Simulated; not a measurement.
Starting geometry of a relaxation: [disilylmethane]+ (intended: bonds 2 C–H, 2 C–Si, 6 H–Si), reference geometry (rough parent molecule geometry).

```xyz
11

Si     1.4455     0.7265     0.0136
C      0.2309    -0.7285    -0.1292
Si    -1.5971    -0.2480     0.0713
H      2.8232     0.2502    -0.1552
H      1.1527     1.7152    -1.0263
H      1.3149     1.3482     1.3330
H      0.4853    -1.4785     0.6203
H      0.3671    -1.2112    -1.0974
H     -1.9690     0.7154    -0.9669
H     -1.8066     0.3483     1.3923
H     -2.4469    -1.4376    -0.0553
```
Charge +1, spin multiplicity 2.

### Question
What does the optimisation end at, by PBE/def2-TZVP, unrestricted?

### Answer
After 9 energy evaluations the energy has fallen by 17.4 kcal/mol and the intended bonds are there. The end point (C2v): first-order saddle, 107i cm⁻¹. The lowest imaginary mode moves mainly the six silyl hydrogens (H4, H5, H6, H9, H10, H11). The symmetry of the start probably held the run here.
Pushed off the saddle, the structure relaxes by a further 0.47 kcal/mol and now the bonds are those of the previous point (now against before: another conformation, H–Si–C–Si torsions 43/85/157° against 65/180°). The end point (C2): minimum.

Final geometry:
Bond lengths (Å): Si1–C2 1.964, Si1–H4 1.517, Si1–H5 1.487, Si1–H6 1.481, C2–Si3 1.964, C2–H7 1.098, C2–H8 1.098, Si3–H9 1.481, Si3–H10 1.487, Si3–H11 1.517; angles (°): C2–Si1–H4 90.8, C2–Si1–H5 111.6, C2–Si1–H6 109.2, H4–Si1–H5 112.3, H4–Si1–H6 115.5, H5–Si1–H6 114.9, Si1–C2–Si3 94.0, Si1–C2–H7 108.8, Si1–C2–H8 116.4, Si3–C2–H7 116.4, Si3–C2–H8 108.8, H7–C2–H8 111.6, C2–Si3–H9 109.2, C2–Si3–H10 111.6, C2–Si3–H11 90.8, H9–Si3–H10 114.9, H9–Si3–H11 115.5, H10–Si3–H11 112.3.

At the end point <S²> = 0.75. Bonds are judged by distance (1.2 times the sum of covalent radii, 1.32 for bridging hydrogen, 1.5 where pieces are held stiffly; atoms across a flat four-ring of two O, N, S or halogen bridges, and doubly bridged s-block atoms, are not joined).
